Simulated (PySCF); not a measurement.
Isomers of C4H7F3O2. Method used: PBE0-D3(BJ)/def2-SVP geometry optimisation, gas phase in PySCF 2.14.0. Energies are electronic, without zero-point or thermal terms, for one conformer each. No frequencies were run at this level. Point groups hold within 0.08 Å.

**Question.** Order them by energy at this level, lowest first, and give relative energies in kcal/mol.
A. `[CH3:1][O:2][CH2:3][O:4][CH2:5][C:6]([F:7])([F:8])[F:9]` with C1–O2–C3–O4 67°, O2–C3–O4–C5 69°, C3–O4–C5–C6 96°
B. `[CH3:1][O:2][C@:3]([CH3:4])([F:5])[O:6][CH:7]([F:8])[F:9]` with C1–O2–C3–C4 -179°, O2–C3–O6–C7 170°, C3–O6–C7–F8 -154°

**Answer.** B (0.0), A (13.9).

```json
{"SMILES": "CO[C@](C)(F)OC(F)F", "E (Eh)": "-605.55419", "E rel (kcal/mol)": "0.0", "dipole (D)": "1.48", "point group": "C1", "A, B, C (MHz)": "2520, 1171, 974.8"}
{"SMILES": "COCOCC(F)(F)F", "E (Eh)": "-605.53211", "E rel (kcal/mol)": "13.9", "dipole (D)": "2.27", "point group": "C1", "A, B, C (MHz)": "3785, 779.0, 776.5"}
```

**Question.** How do the relative energies change in single points at CAM-B3LYP/def2-SVPD (no added dispersion term) on the same geometries?

**Answer.** 
| SMILES | PBE0-D3(BJ)/def2-SVP (kcal/mol) | CAM-B3LYP/def2-SVPD (kcal/mol) | shift |
| --- | --- | --- | --- |
| CO[C@](C)(F)OC(F)F | 0.0 | 0.0 | 0.0 |
| COCOCC(F)(F)F | 13.9 | 13.4 | -0.5 |

Each column counts from its own lowest isomer. The order is unchanged; the largest shift is 0.5 kcal/mol.

Wall-clock times with 16 atoms in the input: TDDFT CAM-B3LYP/def2-SVPD (2 runs), 80 s to 2.8 min each; PBE0-D3(BJ)/def2-SVP geometry optimisation (2 runs), 2.5 to 3.1 min each. They ran on one thread of Intel Xeon Platinum 8488C (where recorded). Each time covers all that its run computed. Some hosts were shared, so the times are rough.
